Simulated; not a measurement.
Consider the cleavage of the B–B bond: `CB(F)BCl` + `[CH3][Al]([CH3])[OH]` → `[CH3][Al]([CH3])[O]BCl` + `CBF`.

Computed with an electronic-structure code on PBE0-D4/def2-TZVP structures; ΔE is electronic, products minus reactants. CCSD(T)/CBS adds triple-zeta CCSD(T) − MP2 to the extrapolated MP2 energy (def2 sets, frozen cores). This one scheme is used for every species. Functionals use def2-TZVPP. B3LYP here is the variant with VWN-RPA as its local correlation; programs differ in this. Each species was taken in one conformer, which may not be the lowest. Close contacts that the SMILES don't draw, and that count in the energies: Cl···Al 2.55 Å in `[CH3][Al]([CH3])[O]BCl`.

Problem. Is it downhill or uphill in electronic energy at CCSD(T)/CBS, and by how much? (Estimate.)

Solution. The calculation gave: Downhill: ΔE = -192.2 kJ/mol.

Problem. What do these levels give: PBE-D4, r2SCAN-D4, B3LYP-D4, ωB97M-V, B2PLYP, PBE0, HF/def2-TZVPP, SCS-MP2/def2-TZVPP, CCSD/def2-TZVPP, HF/def2-QZVPP, SCS-MP2/def2-QZVPP, HF/CBS(def2)? (Estimate.)

Solution. The program gave: PBE-D4 -185.7, r2SCAN-D4 -196.9, B3LYP-D4 -189.7, ωB97M-V -197.6, B2PLYP -190.0, PBE0 -185.6, HF/def2-TZVPP -188.2, SCS-MP2/def2-TZVPP -196.1, CCSD/def2-TZVPP -189.6, HF/def2-QZVPP -189.6, SCS-MP2/def2-QZVPP -196.2, HF/CBS(def2) -189.8 kJ/mol.

Largest T1 diagnostic among the species: 0.013.

The D4 term adds −6.6 kJ/mol with B3LYP and −3.7 kJ/mol with PBE0; it sums over pairs of atoms, weighted by their polarisabilities, and B3LYP, whose exchange is more repulsive, gets the larger term. From PBE to PBE0 (25 % exact exchange), in def2-TZVPP and without D4, ΔE moves by −4.0 kJ/mol.

Wall-clock times of runs on species here (7 to 13 atoms): PBE-D4/def2-TZVPP single point (4 runs), 2.7 to 5.5 s each on 2 threads, plus one NVIDIA H100 GPU for one of the runs; PBE0-D4/def2-TZVP vibrational analysis (3 runs), 48 s to 4.7 min each on 2 threads. They ran on AMD EPYC 7R13 or Arm Neoverse V1 (where recorded). Some hosts and some GPUs were shared with other jobs. The program was a development build.
